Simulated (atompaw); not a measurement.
Building the PAW (atompaw) potential for Yb (PBEsol, scalar-relativistic).

The input file (atompaw 4.2.0.5):

```
Yb 70
GGA-PBESOL scalarrelativistic loggrid 2001 logderivrange -7 5 301
6 6 5 4 0 0
6 0 1
6 1 0
5 2 0
0 0 0
c
c
c
c
v
v
c
c
c
v
v
c
c
v
v
3
2.70 2.65 2.60 2.30
n
n
y
3.75
n
y
-0.25
n
modrrkj vanderbiltortho gaussian
4 0 troulliermartins
1.50
2.70
1.85
2.70
2.70
2.70
0.90
0.90
PWSCFOUT
UPFDX 0.0125d0 UPFXMIN -7.d0 UPFZMESH 70.d0
END
```

Command:

```bash
atompaw < Yb.input > Yb.log
```

The program printed (summary file):

```
Completed calculations for Yb (AE)

 Exchange-correlation type: GGA, Perdew-Burke-Ernzerhof modified (PBEsol)

 Radial integration grid is logarithmic
 r0 =   9.7284957E-05 h =   6.8099470E-03   n =      2001 rmax =   8.0000000E+01

 Scalar relativistic calculation

 AEatom converged in  57 iterations
   nz     =  70.00
   delta  =       2.367810655051E-15

 All Electron Orbital energies:
  n  l      occupancy      energy
  1  0      2.0000000E+00 -4.5002398E+03
  2  0      2.0000000E+00 -7.6288289E+02
  3  0      2.0000000E+00 -1.7231611E+02
  4  0      2.0000000E+00 -3.4275040E+01
  5  0      2.0000000E+00 -4.5419323E+00
  6  0      1.0000000E+00 -6.8067713E-01
  2  1      6.0000000E+00 -6.7245022E+02
  3  1      6.0000000E+00 -1.4506165E+02
  4  1      6.0000000E+00 -2.5329679E+01
  5  1      6.0000000E+00 -2.5188505E+00
  6  1      0.0000000E+00 -4.0316166E-01
  3  2      1.0000000E+01 -1.1188074E+02
  4  2      1.0000000E+01 -1.3562434E+01
  5  2      0.0000000E+00 -4.7571898E-01
  4  3      1.4000000E+01 -7.2032868E-01

 Total energy
   Total                    :   -28110.39149368090148

 ---
 Completed calculations for Yb (SC)

 Exchange-correlation type: GGA, Perdew-Burke-Ernzerhof modified (PBEsol)

 Radial integration grid is logarithmic
 r0 =   9.7284957E-05 h =   6.8099470E-03   n =      2001 rmax =   8.0000000E+01

 Scalar relativistic calculation

 SCatom converged in   4 iterations
   nz     =  70.00
   delta  =       5.093427644132E-16

 Valence Electron Orbital energies:
  n  l      occupancy      energy
   5  0      2.0000000E+00 -4.5419323E+00
   6  0      1.0000000E+00 -6.8067713E-01
   5  1      6.0000000E+00 -2.5188505E+00
   6  1      0.0000000E+00 -4.0316166E-01
   5  2      0.0000000E+00 -4.7571898E-01
   4  3      1.4000000E+01 -7.2032868E-01

 Total energy
   Total                    :   -28110.39149360858210
   Valence                  :    -1002.27981643818964

 PAW parameters:
       lmax =            3
         rc =    2.7113544412651214
        irc =         1504
   rc_shape =    2.6565219303756553
    rc_vloc =    2.6027982735444657
    rc_core =    2.3025177652348368
   Vloc: Norm-conserving Troullier-Martins with l= 4;e=   0.0000E+00
   Projector type: modified RKKJ projectors + Vanderbilt ortho.
   Gaussian compensation charge shape with gausstol =   1.0000E-04

 Number of basis functions     8
 No.   n  nodes  l      Energy         Cp coeff         Occ
  1    5    4    0   -0.4541932E+01 -0.6765811E+01  0.2000000E+01
  2    6    5    0   -0.6806771E+00 -0.1107970E+02  0.1000000E+01
  3    5    3    1   -0.2518850E+01 -0.1505294E+00  0.6000000E+01
  4    6    4    1   -0.4031617E+00 -0.4484745E+02  0.0000000E+00
  5    5    2    2   -0.4757190E+00 -0.2902430E+00  0.0000000E+00
  6  999    3    2    0.3750000E+01 -0.1814623E+00  0.0000000E+00
  7    4    0    3   -0.7203287E+00  0.9384108E-01  0.1400000E+02
  8  999    1    3   -0.2500000E+00  0.3381404E-01  0.0000000E+00

 Eigenvalues of overlap operator (in the basis of projectors):
    1        3.13527413E-03
    2        5.45971593E-01
    3        6.96506668E-01
    4        8.75243905E-01
    5        8.01908496E+00
    6        1.43648128E+01
    7        3.08406929E+01
    8        4.00234122E+02

 Orbital leakage outside PAW augmentation regions
   orb  is_core?  %out_of_sphere
   1 0    T           0.00
   2 0    T           0.00
   3 0    T           0.00
   4 0    T           0.00
   5 0    F           0.34
   6 0    F          74.89
   2 1    T           0.00
   3 1    T           0.00
   4 1    T           0.00
   5 1    F           2.40
   6 1    F          91.94
   3 2    T          -0.00
   4 2    T           0.00
   5 2    F          44.54
   4 3    F           0.83

 Summary of PAW energies
   Total valence energy     :  -1002.28021034032372
   Smooth energy            :    224.83616008431451
   One center               :  -1227.11637042463826
   Smooth kinetic           :    231.14962512252356
   Vloc energy              :     10.90110508969728
   Smooth exch-corr         :    -28.37528178566673
   One-center xc            :   -548.12954964920664
```

The run took about 29 s on one core of a shared server CPU.
